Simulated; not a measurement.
Born–Oppenheimer molecular dynamics of CH₅FGe (8 atoms, charge 0, multiplicity 1). It starts at the highest image of a converged band. Of that band: Neighbouring images differ by up to 1.8 eV, so the band resolves the path poorly. A vibrational analysis at the climbing image gives one clearly imaginary mode, 561i cm⁻¹: a first-order saddle point.

The calculation used RKS BHLYP-D4/def2-SVP.

```yaml
ensemble: NVE (velocity Verlet)
time_step: 0.5 fs
steps_asked: 200
starting_velocities_drawn_for: 300 K
seed: 3318
```

First frame:

```xyz
8
Properties=species:S:1:pos:R:3
Ge -0.831 0.086 0.363
F 0.869 -1.054 1.171
C 0.448 0.392 -0.895
H 1.120 -0.590 0.279
H -1.039 0.975 1.582
H -1.796 -1.090 0.306
H 0.332 -0.099 -1.859
H 0.896 1.381 -0.946
```

(1) How far do the bonds stretch over the last three quarters of this one trajectory? (Pairs bonded in most of those frames.)

Answers

(1) 
```
  bond  mean (Å)  spread (Å)  shortest  longest
Ge1–F2     1.827       0.241      1.50     2.20
Ge1–C3     2.028       0.123      1.79     2.17
Ge1–H5     1.536       0.012      1.51     1.55
Ge1–H6     1.536       0.029      1.48     1.59
 C3–H4     1.132       0.115      0.95     1.31
 C3–H7     1.107       0.051      1.00     1.22
 C3–H8     1.102       0.052      1.02     1.18
```

Mean temperature of the second half: 1912 K. The conserved energy stayed within 1.4 meV per atom of its start (net change -0.46 meV per atom), so the integration is sound. The system heated up, since it started high on the potential surface and ran downhill. A run of 0.1 ps of so small a system gives no equilibrium averages. The orbitals stay closed-shell, which can raise the energy where a bond breaks towards radicals; this wasn't checked here.

Time of the run: 4.5 min on 2 threads of Intel(R) Xeon(R) Platinum 8488C (Sapphire Rapids), with other jobs on the host, peak memory 0.19 GiB.
